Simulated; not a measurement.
Abstraction of H: SnH3Br + C2H7Si → SnH2Br + C2H8Si

Species: SnH3Br `[Br][SnH3]`, singlet; C2H7Si `CC[SiH2]`, doublet; SnH2Br `[Br][SnH2]`, doublet; C2H8Si `CC[SiH3]`, singlet. A radical takes H: the energy is the difference in strength between the Sn–H bond broken and the Si–H bond made.

Shapes, held fixed at every level: PBE0-D4/def2-TZVP. Flexible molecules stand in one conformer, not always the lowest. Programs: an electronic-structure code. The zero-point and thermal change to 298 K, harmonic and unscaled (PBE0-D4/def2-TZVP), is +3.1 kJ/mol.

```
               level                    kind  ΔH(298 K) (kJ/mol)  less CCSD(T)/def2-SVP core time (sum over the molecules)
      MP2/def2-TZVPP     perturbation theory               -70.8                   +2.0                                  –
    SPW92/def2-TZVPP                     LDA               -74.6                   -1.8                               13 s
r2SCAN-D4/def2-TZVPP                meta-GGA               -73.8                   -1.0                               55 s
 B3LYP-D4/def2-TZVPP           global hybrid               -80.9                   -8.1                               42 s
  wB97M-V/def2-TZVPP  range-separated hybrid               -82.7                   -9.9                              2 min
  wB97X-V/def2-TZVPP  range-separated hybrid               -74.4                   -1.6                               85 s
    CCSD(T)/def2-SVP   coupled cluster or CI               -72.8                    0.0                               40 s
```

The highest level, CCSD(T)/def2-SVP, gives ΔH(298 K) = -72.8 kJ/mol; the levels span -82.7 to -70.8. The column of differences is taken from that level and isn't an error. No measured value is set beside it here. Open shells run unrestricted. For atoms past krypton def2 sets carry core potentials with scalar relativity. Relativity is left out for Br. Outer-core shells of Br, Sn are correlated, in sets that cover them unevenly. Core time is wall time times threads, on shared x86 and Arm servers, and rough.

Timing: 32 timed runs behind this (inputs of 4 to 11 atoms) took 0.9 s to 1.7 min of wall time each (median 6.3 s), on 2 threads of AMD EPYC 7R13 (where recorded), plus one NVIDIA H100 GPU for one of the runs. Of these: CCSD(T)/def2-SVP single point (4 runs), 1.5 to 6 s each on 2 threads; r2SCAN-D4/def2-TZVPP single point (4 runs), 3.9 to 6.5 s each on 2 threads; wB97M-V/def2-TZVPP single point (4 runs), 8.5 to 13 s each on 2 threads; PBE0-D4/def2-TZVP vibrational analysis (4 runs), 31 s to 1.7 min each on 2 threads. This isn't a like-for-like benchmark. Some hosts and some GPUs were shared, and the program was a development build.
